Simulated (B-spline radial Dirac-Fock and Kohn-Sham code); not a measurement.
**How the binding energies of Np⁴⁷⁺ add up**

System: Np⁴⁷⁺, [Kr] 4d10; nuclear rms radius 5.7436 fm (A = 237).

The computed values come from an atomic code on a B-spline grid: multi-electron Dirac-Fock with separately optimised hole states, Breit and Lamb-shift corrections added in first order. The model has no electron correlation. Energies are counted from the vacuum level.

All terms are in eV, carry their sign (relaxation lowers the binding energy) and add up to the binding energy; ⟨r⟩ is the mean radius of the orbital in the initial state.

```
subshell  −ε (Koopmans)  relaxation    Breit      QED  binding energy  ⟨r⟩ (bohr)
      1s       121729.3      -74.99  -499.57  -266.16        120888.6       0.013
      2s        24799.9      -33.20   -63.63   -44.33         24658.7       0.056
   2p1/2        23972.7      -38.98  -104.47    -3.71         23825.6       0.045
   2p3/2        19930.4      -32.85   -56.11    -5.85         19835.6       0.055
      3s         7971.2      -10.33   -13.52   -10.61          7936.8       0.144
   3p1/2         7600.0      -11.54   -22.08    -1.22          7565.1       0.135
   3p3/2         6640.4       -9.43   -11.44    -1.63          6617.9       0.153
   3d3/2         6063.9      -11.98    -9.82     0.71          6042.8       0.132
   3d5/2         5871.8      -11.20    -6.69     0.23          5854.2       0.137
      4s         3473.6       -1.85    -4.11    -3.28          3464.3       0.297
   4p1/2         3303.8       -2.01    -6.57    -0.36          3294.9       0.293
   4p3/2         3005.6       -1.60    -3.29    -0.51          3000.2       0.320
   4d3/2         2737.6       -1.82    -2.71     0.20          2733.2       0.309
   4d5/2         2678.7       -1.65    -1.77     0.06          2675.4       0.317
```

For the deepest level, K (1s), the Breit terms make up -0.413 % of the binding energy, QED -0.220 % and orbital relaxation -0.062 %.

Spin-orbit splittings: 2p 3990.0 eV, 3p 947.2 eV, 3d 188.7 eV, 4p 294.7 eV, 4d 57.88 eV.

Going to the tabulated ground configuration of the next ion removes an electron from N5 (4d5/2), computed at 2675.4 eV. NIST lists 2675 ± 4 eV as the ionisation energy of this species (theoretical), -0.35 eV from the computed value, within the stated uncertainty.
